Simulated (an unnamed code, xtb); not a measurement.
System: sum formula HgOBr, charge 0, multiplicity 2. The spin state was set by rule; other spins were not relaxed. SMILES: [O]=[Hg][Br]

Atoms: Hg1, Br2, O3. Bonds: Hg1-Br2, Hg1-O3.

Optimised bond lengths (Å) and angles (degrees) at several levels: GFN-FF with xtb; HF/def2-TZVP with the unnamed code; PBE/def2-TZVP with the unnamed code.

| coordinate | GFN-FF | HF/def2-TZVP | PBE/def2-TZVP |
|---|---|---|---|
| Hg1-Br2 | 2.524 | 2.410 | 2.402 |
| Hg1-O3 | 1.847 | 1.993 | 1.969 |
| Br2-Hg1-O3 | 180.0 | 180.0 | 180.0 |
